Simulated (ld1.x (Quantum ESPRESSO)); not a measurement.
# Configuration tests for plutonium (TM semilocal)

- Element: Pu (Z = 94)
- Generator: ld1.x (Quantum ESPRESSO) 7.5
- Type: norm-conserving Troullier–Martins (semilocal form)
- Functional: PBEsol
- Relativity: scalar-relativistic
- Frozen core: [Xe] 4f14 5d10
- Valence charge: 16
- Reference configuration: 5f5 6s2 6p6 6d1 7s2 7p0
- Partial waves: 6s (bound): rc 1.85 bohr; 6d (bound): rc 3.25 bohr; 5f (bound): rc 1.65 bohr; 6p (bound): rc 3.05 bohr
- Local potential: the p channel
- Core correction: none

Occupied shells without a wave of their own: 7s. They enter only through the test configuration that unscreens the potential.

Energies are relative to the spin-unpolarised reference configuration 5f5 6s2 6p6 6d1 7s2 7p0; without spin polarisation the order of configurations can differ from experiment. Not all tests gave a result: 2 of 7 tests not solved or not reliable. Left out of the table: 5f6 6s2 6p6 6d0 7s2 7p0 (pseudo-atom not self-consistent, printed error -1392 eV); 5f6 6s2 6p6 6d0 7s0 7p1 (an occupied level unbound or not found, printed error -2.8 eV).

```tsv
valence configuration	charge	ΔE all-electron (eV)	error AE − PS (meV)
5f6 6s2 6p6 6d0 7s1 7p0	+1	4.533	-328
5f7 6s2 6p6 6d0 7s0 7p0	+1	6.552	-356
5f5 6s2 6p6 6d0 7s0 7p0	+3	37.870	-1434
```

(1) What are ΔE and the potential's error for 5f6 6s2 6p6 6d0 7s0 7p0?

(2) What are ΔE and the potential's error for 5f6 6s1 6p6 6d0 7s2 7p0?

Levels in the configuration 5f6 6s2 6p6 6d0 7s0 7p0:

| level | all-electron (eV) | pseudo (eV) |
| --- | --- | --- |
| 5f | -15.228 | -15.846 |
| 6s | -62.480 | -63.047 |
| 6p | -35.775 | -36.199 |

The potential misses its own reference levels by up to 0.3 eV.

## Answers

(1) ΔE = 16.182 eV all-electron; the error (AE − PS) is -881 meV.

(2) ΔE = 52.337 eV all-electron; the error (AE − PS) is -102 meV.

ld1.x printed “convergence not achieved” for 5 of the counted tests; their residual had stalled under 1e-8, short of the target of 1e-14. The 7s level has no wave, so the channel is fitted at the deeper level alone: the likely source of the large errors.

Time and hardware: the run behind this needed 6.8 s on one thread (processor not recorded).
